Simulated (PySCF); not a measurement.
Species: (ClGe)4O6 adamantane, Cl4Ge4O6.
Cartesian coordinates in Å at the PBE0-D3(BJ)/def2-SVP level; atoms count from 1:
```xyz
14
Cl4Ge4O6 angstrom
Ge    -1.2701   -1.3179   -0.1540
Cl    -2.7294   -2.8125   -0.2961
O     -0.6370   -0.7990   -1.7264
Ge     0.5975    0.4725   -1.6671
Cl     1.2599    1.0298   -3.5730
O      1.9003   -0.1444   -0.6354
Ge     1.4115   -0.6298    0.9982
Cl     3.0119   -1.3539    2.1408
O      0.1338   -1.8402    0.7927
O      0.6413    0.7908    1.7278
Ge    -0.7312    1.4615    0.8288
Cl    -1.5889    3.1248    1.7659
O     -1.8947    0.1402    0.6343
O     -0.1242    1.8343   -0.7932
```

Probes without a nucleus sit at each ring's centroid and 1 Å off its mean plane on both sides; NICS is minus the shielding there, NICSzz its component along the normal. Level: GIAO PBE0/pcSseg-1 (pcSseg-2 on Ge) (PySCF, non-relativistic, gas phase) on the PBE0-D3(BJ)/def2-SVP geometry, one conformer. Spin–orbit coupling is left out although an atom past zinc is present.

Ring bond lengths (Å), with Mayer bond orders in brackets: Ge1–O3 1.773 (1.00), O3–Ge4 1.773 (1.00), Ge4–O6 1.773 (1.00), O6–Ge7 1.773 (1.00), Ge7–O9 1.772 (1.00), O9–Ge1 1.772 (1.00); Ge1–O3 1.773 (1.00), O3–Ge4 1.773 (1.00), Ge4–O14 1.772 (1.00), O14–Ge11 1.771 (1.00), Ge11–O13 1.771 (1.00), O13–Ge1 1.771 (1.00); Ge1–O9 1.772 (1.00), O9–Ge7 1.772 (1.00), Ge7–O10 1.773 (1.00), O10–Ge11 1.773 (1.00), Ge11–O13 1.771 (1.00), O13–Ge1 1.771 (1.00).

Q: What do the NICS probes read (ppm)?

A: 
```json
{"ring": "Ge1–O3–Ge4–O6–Ge7–O9", "type": "6-membered ring with 3 Ge and 3 O", "NICS(0)": "-2.9", "NICS(1), two faces": "-1.0 / -1.5", "NICS(1)zz, two faces": "3.2 / -4.4", "rms pucker (Å)": "0.27", "centre to ring atoms, mean (Å)": "1.71"}
{"ring": "Ge1–O3–Ge4–O14–Ge11–O13", "type": "6-membered ring with 3 Ge and 3 O", "NICS(0)": "-2.9", "NICS(1), two faces": "-1.5 / -1.0", "NICS(1)zz, two faces": "-4.4 / 3.2", "rms pucker (Å)": "0.27", "centre to ring atoms, mean (Å)": "1.71"}
{"ring": "Ge1–O9–Ge7–O10–Ge11–O13", "type": "6-membered ring with 3 Ge and 3 O", "NICS(0)": "-2.9", "NICS(1), two faces": "-1.5 / -1.0", "NICS(1)zz, two faces": "-4.5 / 3.2", "rms pucker (Å)": "0.27", "centre to ring atoms, mean (Å)": "1.71"}
```

Q: What do they say, and how far can they be read as aromaticity?

A: 
- Ge1–O3–Ge4–O6–Ge7–O9: mean NICS(1)zz -0.6 ppm, near zero. Ge1, Ge4, Ge7 have four or more neighbours; no verdict on aromaticity is drawn. The two faces differ by 7.6 ppm, so no symmetry operation interchanges them.
- Ge1–O3–Ge4–O14–Ge11–O13: mean NICS(1)zz -0.6 ppm, near zero. Ge1, Ge4, Ge11 have four or more neighbours; no verdict on aromaticity is drawn. The two faces differ by 7.6 ppm, so no symmetry operation interchanges them.
- Ge1–O9–Ge7–O10–Ge11–O13: mean NICS(1)zz -0.6 ppm, near zero. Ge1, Ge7, Ge11 have four or more neighbours, so the value isn't read as a sign of a π ring current. The two faces differ by 7.7 ppm, so no symmetry operation interchanges them.

Q: List the ring angles and the Hirshfeld charges of the ring atoms.

A: 
- Ge1–O3–Ge4–O6–Ge7–O9: Ge1 106.1° (+0.553 e), O3 115.4° (-0.329 e), Ge4 106.4° (+0.553 e), O6 115.4° (-0.329 e), Ge7 106.2° (+0.554 e), O9 115.6° (-0.330 e); sum 665.0° against 720° for a flat convex ring.
- Ge1–O3–Ge4–O14–Ge11–O13: Ge1 106.2° (+0.553 e), O3 115.4° (-0.329 e), Ge4 106.5° (+0.553 e), O14 115.4° (-0.329 e), Ge11 106.4° (+0.553 e), O13 115.5° (-0.330 e); sum 665.5° against 720° for a flat convex ring.
- Ge1–O9–Ge7–O10–Ge11–O13: Ge1 106.5° (+0.553 e), O9 115.6° (-0.330 e), Ge7 106.4° (+0.554 e), O10 115.5° (-0.330 e), Ge11 106.4° (+0.553 e), O13 115.5° (-0.330 e); sum 665.9° against 720° for a flat convex ring.

Q: What are the shieldings of the ring atoms and their hydrogens in the same run (means over atoms taken as equivalent)?

A: 
```
   atoms                     environment  σ isotropic (ppm)  principal values of the symmetric part, first atom (ppm)
Ge1 (×4)  germanium bonded to Cl and 3 O             1338.0                                    1291.8, 1293.7, 1428.7
 O3 (×6)           oxygen bonded to 2 Ge              157.5                                       128.9, 156.7, 187.7
```

Time and hardware: the PBE0/pcSseg-1 Ge:pcSseg-2 NMR shielding run behind this (14 atoms in its input) needed 3.6 min of wall time on 2 threads of Intel Xeon 6975P-C, with a peak memory of 4.8 GiB. The host was shared, so the time is rough.
